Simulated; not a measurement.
The cadmium ion Cd39+, configuration [He] 2s2 2p4 3d1 (not the ground configuration).

Calculated with a radial shooting solver on a logarithmic mesh with Libxc functionals: Dirac Kohn-Sham, AM05, spin-unpolarised, spherical densities, point nucleus; open shells fill j = l - 1/2 first.

Energy parts (eV):
total: -108028.827
kinetic: 114746.664
electron-nucleus: -231123.873
Hartree: 10132.592
exchange-correlation: -1784.210

Orbitals (lengths in bohr, moments of r in powers of bohr; <r^-3> diverges for s and p1/2; r(90%) holds 90 % of the orbital's charge):
orbital  occ.  eigenvalue (eV)  <r^-3>  r(90%)  <1/r>     <r^2>  small-component weight
1s1/2       2        -29306.70       -  0.0545  50.67  0.001246                3.10e-02
2s1/2       2        -6438.188       -   0.196  12.11   0.01903                6.96e-03
2p1/2       2        -6236.560       -   0.174  12.05   0.01397                6.92e-03
2p3/2       2        -6027.949    4050   0.180  11.30   0.01511                6.67e-03
3d3/2       1        -2442.251   195.8   0.381  4.684   0.07267                2.57e-03
3d5/2       0        -2427.947   183.7   0.384  4.629   0.07387                2.55e-03

The highest occupied level is 3d3/2 at -2442.3 eV. The density falls to 0.001 e/bohr^3 at r = 0.72 bohr.

The calculation behind this needed 0.08 s on one thread (processor not recorded).
